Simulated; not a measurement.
Species: the ytterbium ion Yb3+. Configuration: [Kr] 4d10 4f14 5s2 5p5 (not the ground configuration). Calculated with a radial shooting solver on a logarithmic mesh with Libxc functionals: scalar-relativistic Kohn-Sham, PBEsol, spin-polarised, spherical densities, finite nucleus; open shells are filled with parallel spins first (spin-orbit coupling, left out, can overturn this in heavy ions); Fermi nuclear charge, rms radius 5.3108 fm.

Unscreened Slater integrals over Kohn-Sham orbitals (eV). They are taken over the spin-up orbitals.

\begin{tabular}{lr}
integral & value \\ \hline
F0(4f,4f) & 33.579 \\
F2(4f,4f) & 15.560 \\
F4(4f,4f) & 9.6852 \\
F6(4f,4f) & 6.9464 \\
F0(4f,5p) & 20.947 \\
F2(4f,5p) & 7.0982 \\
G2(4f,5p) & 3.7977 \\
G4(4f,5p) & 2.8950 \\
F0(4f,5s) & 23.703 \\
G3(4f,5s) & 4.4526 \\
F0(5p,5p) & 17.478 \\
F2(5p,5p) & 9.4315 \\
F0(5p,5s) & 18.762 \\
G1(5p,5s) & 12.494 \\
F0(5s,5s) & 20.471 \\
\end{tabular}

Derived for the open shells (J is the average intra-shell exchange parameter used in DFT+U). 5p: J = F2/5 = 1.886 eV.

Timing: the run behind this took 0.42 s of wall time on one thread (processor not recorded).
